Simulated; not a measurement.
Cost and result up the ladder for the cluster Si₄C₆ (10 atoms). The state is a singlet with charge 0. Geometry: PBE-D4/def2-SVP.

```tsv
atom	x (Å)	y (Å)	z (Å)
Si1	-0.528	1.293	-2.908
Si2	-1.642	-2.699	-0.699
Si3	-0.434	-1.586	0.953
Si4	1.534	0.606	3.047
C5	0.575	-0.309	1.837
C6	0.734	1.393	0.028
C7	-0.579	0.097	-1.552
C8	0.192	1.296	-1.176
C9	-0.849	-1.054	-0.771
C10	0.997	0.962	1.242
```

The program on 4 threads of Arm Neoverse V2 on a shared host. Times are rough, and most runs start from the orbitals of an earlier one. No level here is sound enough to serve as a yardstick. Binding counts from free atoms at the same level (Si triplet, C triplet; other spins of the atoms weren't run), without zero-point energy or a counterpoise term.

LC-ωPBE has ω = 0.4 bohr⁻¹. B3LYP takes the VWN-RPA correlation. Correlated methods freeze 26 core orbitals. The rows differ in basis, and correlated rows in double-zeta sets carry the largest basis error. The structure comes from a short search, and lower isomers may exist.

Run but left out: HF/STO-3G, HF/6-31G (restricted singlet, unstable in another Hartree–Fock run and untested here).

Correlated methods converge slowly with the basis, most of all in double-zeta sets.

```csv
level,functions,wall time
B3LYP-D4/6-31G,106,1.8 s
PBE-D4/def2-SVP,156,1.9 s
PBE0-D4/def2-SVP,156,2.6 s
PBE-D4/def2-TZVP,334,4.8 s
BLYP-D4/def2-TZVP,334,4.8 s
LC-ωPBE/def2-TZVP,334,7 s
PBE-D4/def2-TZVPD,394,8 s
MP2/def2-TZVP,334,10 s
RPA@PBE/def2-TZVP,334,12 s
PBE0-D4/def2-TZVPD,394,13 s
CAM-B3LYP-D4/def2-TZVP,334,13 s
PBE0-D4/def2-TZVP (with forces),334,15 s
r2SCAN-D4/def2-TZVP,334,17 s
CCSD(T)/def2-SVP,156,26 s
```

(1) Estimate what each level gives for the binding energy per atom (eV).

## Answers

(1) 
```csv
level,binding energy per atom (eV),remarks
B3LYP-D4/6-31G,4.54,restricted SCF unstable in HF
PBE-D4/def2-SVP,5.37,restricted SCF unstable in HF
PBE0-D4/def2-SVP,5.14,restricted SCF unstable in HF
PBE-D4/def2-TZVP,5.32,–
BLYP-D4/def2-TZVP,5.05,restricted SCF unstable in HF
LC-ωPBE/def2-TZVP,4.85,restricted SCF unstable in HF
PBE-D4/def2-TZVPD,5.32,restricted SCF unstable in HF
MP2/def2-TZVP,5.00,restricted SCF unstable
RPA@PBE/def2-TZVP,4.39,–
PBE0-D4/def2-TZVPD,5.09,restricted SCF unstable in HF
CAM-B3LYP-D4/def2-TZVP,4.87,restricted SCF unstable in HF
PBE0-D4/def2-TZVP (with forces),5.09,restricted SCF unstable in HF
r2SCAN-D4/def2-TZVP,5.05,restricted SCF unstable in HF
CCSD(T)/def2-SVP,4.61,"large T1 (0.031), restricted SCF unstable"
```
